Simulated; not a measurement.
`FC[SiH2]CI` + `F/C=C/C(F)(F)F` → `FC/C(F)=C\C(F)(F)F` + `[SiH3]CI`  (formal exchange of groups at a C–Si bond)

Computed with an electronic-structure code on PBE0-D4/def2-TZVP structures; ΔE is electronic, products minus reactants. CBS: MP2 limit from def2 TZ/QZ plus the TZ coupled-cluster correction, frozen cores. Double bonds are as drawn, so ΔE can hold a change between cis and trans. DFT in def2-TZVPP. B3LYP here is the variant with VWN-RPA as its local correlation; programs differ in this. def2 core potentials past Kr. For I outer-core shells are correlated without core-valence functions, which leaves a few kJ/mol of doubt a bond. One conformer a species, not always the lowest.

(1) Is it downhill or uphill in electronic energy at CCSD(T)/CBS, and by how much? (Best estimate.)

(2) What do these levels give: PBE-D4, r2SCAN-D4, PBE0-D4, B3LYP-D4, ωB97M-V, PBE, r2SCAN, B3LYP, HF/def2-TZVPP, MP2/def2-TZVPP, SCS-MP2/def2-TZVPP, HF/def2-QZVPP? (Estimate.)

Largest T1 diagnostic among the species: 0.012.

Results:

(1) The program gave: Uphill: ΔE = +15.8 kJ/mol.

(2) The calculation gave: PBE-D4 15.0, r2SCAN-D4 12.8, PBE0-D4 14.2, B3LYP-D4 16.2, ωB97M-V 14.8, PBE 14.4, r2SCAN 12.7, B3LYP 15.0, HF/def2-TZVPP 12.3, MP2/def2-TZVPP 13.1, SCS-MP2/def2-TZVPP 12.4, HF/def2-QZVPP 12.8 kJ/mol.

Wall-clock times of runs on species here: PBE0-D4/def2-TZVP vibrational analysis (3 runs), 76 s to 1.9 min each. They ran on 2 threads of AMD EPYC 7R13 or Intel Xeon at 2.6 GHz (where recorded), plus one NVIDIA H100 GPU for 2 of the runs. Some shared hosts and GPUs; development build.
